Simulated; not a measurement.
`FC#[C][AlH2]` + `O[SiH2][AlH2]` → `[AlH2][O][SiH2][AlH2]` + `C#CF` at 400 K and 1 bar (ligand exchange at the Al–C bond).

Calculated with an electronic-structure code (gas phase, PBE0-D4/def2-TZVP geometries, no zero-point term in ΔE). CCSD(T)/CBS adds triple-zeta CCSD(T) − MP2 to the extrapolated MP2 energy (def2 sets, frozen cores). This one scheme is used for every species. One conformer a species, not always the lowest.

```csv
species,CCSD(T)/CBS energy (Eh),H − E (kJ/mol),S (J/(mol·K))
`FC#[C][AlH2]`,-419.01167,91.1,321.5
`O[SiH2][AlH2]`,-609.28590,144.8,354.2
`[AlH2][O][SiH2][AlH2]`,-851.94680,165.5,439.9
`C#CF`,-176.38388,70.6,244.8
```

H − E and S are ideal-gas, rigid-rotor, harmonic terms from PBE0-D4/def2-TZVP, for one conformer and one mirror image of each species. 1 Eh = 2625.50 kJ/mol, R = 8.31446 J/(mol·K).

Task: By hand: ΔE, ΔH, ΔS and ΔG.

Result: ΔE = (-851.94680) + (-176.38388) − (-419.01167) − (-609.28590) = -0.03311 Eh = -86.9 kJ/mol. Δ(H − E) = 165.5 + 70.6 − 91.1 − 144.8 = 0.2, so ΔH = -86.7 kJ/mol. ΔS = 439.9 + 244.8 − 321.5 − 354.2 = 9.0 J/(mol·K). ΔG = -86.7 − 400 × (9.0)/1000 = -90.3 kJ/mol.

Task: By hand: the equilibrium constant, and the temperature at which ΔG would vanish if ΔH and ΔS stayed fixed.

Result: log₁₀ K = −ΔG/(RT ln 10) = 11.8. ΔH and −TΔS have one sign here, so there is no such temperature.

The number of gas molecules stays the same, so ΔS is small and ΔH decides. A doubt of 5 kJ/mol in ΔE shifts log₁₀ K by 0.7 here. Other conformers and mirror images would add mixing entropy, several J/(mol·K) or more a flexible species. Modes under 60 cm⁻¹, often nearly free rotors, make the harmonic entropy too high. These are equilibria of isolated gas molecules and say nothing of rates. Largest T1 diagnostic: 0.013 (customary marks: 0.02 for closed shells, 0.045 for open ones).

ΔS is within the doubt of such terms, so its sign, and with it that verdict, could turn.

Wall times of runs on species here (4 to 10 atoms): PBE0-D4/def2-TZVP relaxation (4 runs), 7 to 71 s each; PBE0-D4/def2-TZVP vibrational analysis (4 runs), 20 s to 2.8 min each. They ran on 2 threads of various AMD EPYC and Arm Neoverse processors. The hosts were shared, and the program was a development build.
